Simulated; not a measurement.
Molecular dynamics of Cl$_{3}$FGeH$_{2}$O

Input:

```yaml
crystal:
  periodic: [false, false, false]
  atoms:
    - { symbol: Ge, position_ang: [0.118271, -0.238559, -0.042115] }
    - { symbol: O, position_ang: [0.112234, -0.0308, 1.91246] }
    - { symbol: H, position_ang: [-0.777605, 0.101506, 2.302305] }
    - { symbol: Cl, position_ang: [1.999108, 0.328317, -0.949835] }
    - { symbol: Cl, position_ang: [-1.137245, 1.568312, -0.308799] }
    - { symbol: Cl, position_ang: [-1.139688, -1.724683, -1.019162] }
    - { symbol: F, position_ang: [1.041306, -1.795687, 0.9492] }
    - { symbol: H, position_ang: [0.59722, -1.103007, 1.839244] }
basis:
  gaussian: { orbitals: def2-SVP }
hamiltonian:
  xc: blyp
  dispersion: d4
md:
  timestep: 0.5
  n_steps: 200
  ensemble: nve
  temperature: 300.0
  initial_velocities: maxwell_boltzmann
  seed: 6959
```

Launched with:

```bash
$ dft run input.yaml --threads 4 --pin off --max-ram 5120MiB --backend cpu --events-out ev --progress --plain --runs-dir out
```

It starts at the highest image of a converged band. Of that band: The profile has 2 maxima (images 3, 6) with wells between them (image 5): this band takes more than one step, which may be the mechanism or a detour left from its start path. A vibrational analysis at the climbing image gives one clearly imaginary mode, 575i cm⁻¹: a first-order saddle point.

Output, in part (step lines, the closing report, with atoms numbered from 0):

```
md step     0: t =     0.00 fs  T =   300.0 K  F+E_penalty+E_count = -98864.66376154 eV  E_kin = 0.232668 eV  conserved = -98864.43109354 eV  (27 SCF iters)
md step     1: t =     0.50 fs  T =   295.4 K  F+E_penalty+E_count = -98864.66009426 eV  E_kin = 0.229109 eV  conserved = -98864.43098538 eV  (31 SCF iters)
md step     2: t =     1.00 fs  T =   283.7 K  F+E_penalty+E_count = -98864.65074799 eV  E_kin = 0.220047 eV  conserved = -98864.43070065 eV  (30 SCF iters)
md step     3: t =     1.50 fs  T =   270.3 K  F+E_penalty+E_count = -98864.64004714 eV  E_kin = 0.209665 eV  conserved = -98864.43038224 eV  (31 SCF iters)
md step     4: t =     2.00 fs  T =   261.2 K  F+E_penalty+E_count = -98864.63277954 eV  E_kin = 0.202556 eV  conserved = -98864.43022337 eV  (30 SCF iters)
md step     5: t =     2.50 fs  T =   259.2 K  F+E_penalty+E_count = -98864.63133293 eV  E_kin = 0.201009 eV  conserved = -98864.43032414 eV  (31 SCF iters)
md step     6: t =     3.00 fs  T =   262.5 K  F+E_penalty+E_count = -98864.63422707 eV  E_kin = 0.203620 eV  conserved = -98864.43060719 eV  (31 SCF iters)
md step     7: t =     3.50 fs  T =   266.1 K  F+E_penalty+E_count = -98864.63723042 eV  E_kin = 0.206344 eV  conserved = -98864.43088611 eV  (30 SCF iters)
[... lines left out ...]
Total energy: -98864.72902441 eV, -3633.2117787269 hartree
Atom 0 at     0.267578    -0.432904    -0.180886 Å, force    -1.720659     1.196088    -0.306876 eV/Å
Atom 1 at    -0.342214     0.302010     2.439027 Å, force    -0.261790    -0.750128     0.484342 eV/Å
Atom 2 at    -0.884453     1.103893     2.294491 Å, force    -0.028604    -0.036681    -0.078737 eV/Å
Atom 3 at     1.987638     0.470951    -1.104549 Å, force     0.284638    -0.236824    -0.375556 eV/Å
Atom 4 at    -0.982612     1.468948    -0.054134 Å, force     0.162793    -0.304792    -0.351476 eV/Å
Atom 5 at    -1.304505    -1.727879    -1.100487 Å, force     0.802220     0.308291     0.134575 eV/Å
Atom 6 at     0.984273    -1.499099     0.955455 Å, force     0.316740    -0.621877     0.584259 eV/Å
Atom 7 at    -1.004491    -0.383858     2.715398 Å, force     0.444662     0.445924    -0.090530 eV/Å
Dipole moment:    -0.308078     0.051055     0.203015 e Å
```

The steps, from the saved trajectory:

| time (fs) | T (K) | potential energy less start (eV) | conserved less start (meV/atom) |
| --- | --- | --- | --- |
| 0 | 300 | 0.000 | 0.00 |
| 3 | 263 | 0.030 | 0.06 |
| 6 | 205 | 0.075 | 0.10 |
| 9 | 213 | 0.067 | 0.01 |
| 12 | 190 | 0.086 | 0.09 |
| 15 | 233 | 0.052 | 0.08 |
| 18 | 305 | -0.004 | 0.02 |
| 21 | 336 | -0.027 | 0.09 |
| 24 | 376 | -0.058 | 0.07 |
| 27 | 431 | -0.102 | 0.00 |
| 30 | 418 | -0.091 | 0.11 |
| 33 | 466 | -0.128 | 0.05 |
| 36 | 497 | -0.152 | 0.01 |
| 39 | 469 | -0.130 | 0.12 |
| 42 | 488 | -0.145 | 0.05 |
| 45 | 495 | -0.151 | 0.01 |
| 48 | 438 | -0.106 | 0.12 |
| 51 | 438 | -0.106 | 0.05 |
| 54 | 442 | -0.110 | 0.02 |
| 57 | 414 | -0.087 | 0.12 |
| 60 | 425 | -0.097 | 0.05 |
| 63 | 438 | -0.107 | 0.01 |
| 66 | 402 | -0.078 | 0.13 |
| 69 | 428 | -0.099 | 0.05 |
| 72 | 439 | -0.107 | 0.02 |
| 75 | 419 | -0.091 | 0.13 |
| 78 | 464 | -0.127 | 0.04 |
| 81 | 485 | -0.143 | 0.02 |
| 84 | 457 | -0.121 | 0.13 |
| 87 | 487 | -0.144 | 0.04 |
| 90 | 479 | -0.139 | 0.02 |
| 93 | 411 | -0.085 | 0.12 |
| 96 | 402 | -0.078 | 0.05 |
| 99 | 382 | -0.063 | 0.03 |

The run went to its last step. The conserved energy stayed within 0.13 meV per atom of its start (net change 0.002 meV per atom), so the integration is sound. The kinetic energy rose, since the run started high on the potential surface and went downhill. It ends in pieces (Cl3FGe + H2O), so much of that is their flight and rotation, not heat. A run of 0.1 ps of so small a system gives no equilibrium averages. The orbitals stay closed-shell, which can raise the energy where a bond breaks towards radicals; this wasn't checked here.

Between its relaxed ends the band would form Ge1–F7, O2–H8 and break Ge1–O2, F7–H8. These pairs go: Ge1–F7 2.06 → 1.72 Å, O2–H8 1.18 → 0.99 Å, Ge1–O2 1.97 → 2.79 Å, F7–H8 1.21 → 2.88 Å. In the last frame they stand as after the step (other bonds may differ from the relaxed reactants and products). It ends as Cl3FGe + H2O. Pairs count as bonded within 1.25 times the sum of covalent radii (0.12 Å more for H–H).

Last frame:

```xyz
8
Properties=species:S:1:pos:R:3
Ge 0.268 -0.433 -0.181
O -0.342 0.302 2.439
H -0.884 1.104 2.295
Cl 1.988 0.471 -1.105
Cl -0.983 1.469 -0.054
Cl -1.304 -1.728 -1.101
F 0.984 -1.499 0.956
H -1.004 -0.384 2.715
```

Run time: 2.2 min on 4 threads of AMD EPYC 9R45 96-Core Processor (Zen 5), on a shared host, peak memory 0.21 GiB.
